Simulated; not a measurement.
The numbers below are computed, except where a source is named.
All-electron atom: Hg2+ in [Kr] 4d10 4f14 5s2 5p5.5 5d10 6d0.5 (fractional occupations, a model configuration).

Code: a radial shooting solver on a logarithmic mesh with Libxc functionals. Model: Dirac Kohn-Sham, PBE, spin-unpolarised, spherical densities, finite nucleus; open shells are shared between the two j in proportion to 2j + 1; Fermi nuclear charge, rms radius 5.4648 fm.

Energy parts (hartree):
| part | energy |
|---|---|
| total | -19654.7729 |
| kinetic | 22657.8676 |
| electron-nucleus | -49502.9902 |
| Hartree | 7563.2033 |
| exchange-correlation | -372.8536 |

Orbitals (lengths in bohr, moments of r in powers of bohr; <r^-3> diverges for s and p1/2; r(max) is where P^2 peaks):
| orbital | occ. | eigenvalue (hartree) | r(max) | <r> | <r^-3> | <1/r> |
|---|---|---|---|---|---|---|
| 1s1/2 | 2 | -3050.989 | 0.01022 | 0.01659 | - | 97.50 |
| 2s1/2 | 2 | -541.0786 | 0.05937 | 0.06926 | - | 24.02 |
| 2p1/2 | 2 | -519.3417 | 0.04362 | 0.05692 | - | 23.98 |
| 2p3/2 | 4 | -447.7678 | 0.05111 | 0.06560 | 21440 | 19.41 |
| 3s1/2 | 2 | -129.0844 | 0.1670 | 0.1801 | - | 8.814 |
| 3p1/2 | 2 | -119.2539 | 0.1558 | 0.1704 | - | 8.729 |
| 3p3/2 | 4 | -103.4006 | 0.1709 | 0.1863 | 5010 | 7.537 |
| 3d3/2 | 4 | -87.06305 | 0.1330 | 0.1621 | 876.4 | 7.435 |
| 3d5/2 | 6 | -83.66591 | 0.1372 | 0.1670 | 723.1 | 7.166 |
| 4s1/2 | 2 | -29.09266 | 0.3763 | 0.3991 | - | 3.734 |
| 4p1/2 | 2 | -24.87012 | 0.3742 | 0.4011 | - | 3.625 |
| 4p3/2 | 4 | -21.04212 | 0.4053 | 0.4353 | 1214 | 3.212 |
| 4d3/2 | 4 | -14.12601 | 0.3976 | 0.4424 | 191.2 | 3.011 |
| 4d5/2 | 6 | -13.41212 | 0.4071 | 0.4535 | 154.1 | 2.917 |
| 4f5/2 | 6 | -4.51262 | 0.3643 | 0.4788 | 32.73 | 2.554 |
| 4f7/2 | 8 | -4.35838 | 0.3688 | 0.4855 | 31.06 | 2.518 |
| 5s1/2 | 2 | -5.22410 | 0.8282 | 0.9009 | - | 1.526 |
| 5p1/2 | 1.83333 | -3.82659 | 0.8724 | 0.9687 | - | 1.402 |
| 5p3/2 | 3.66667 | -3.14932 | 0.9509 | 1.063 | 211.0 | 1.250 |
| 5d3/2 | 4 | -1.25291 | 1.131 | 1.379 | 20.52 | 0.9509 |
| 5d5/2 | 6 | -1.17853 | 1.165 | 1.427 | 16.04 | 0.9156 |
| 6d3/2 | 0.2 | -0.31581 | 4.155 | 4.671 | 1.472 | 0.2662 |
| 6d5/2 | 0.3 | -0.31033 | 4.258 | 4.763 | 1.222 | 0.2615 |

The highest occupied level is 6d5/2 at -8.445 eV. The density falls to 0.001 e/bohr^3 at r = 3.78 bohr. Summed over all electrons, <r^2> = 52.57 bohr^2, which gives a Langevin (diamagnetic) susceptibility term of -41.6 x 10^-6 cm^3/mol. The electron density at the nucleus is 2.324e+06 e/bohr^3.

Run time: the run behind this needed 0.19 s of wall time on one thread (processor not recorded).
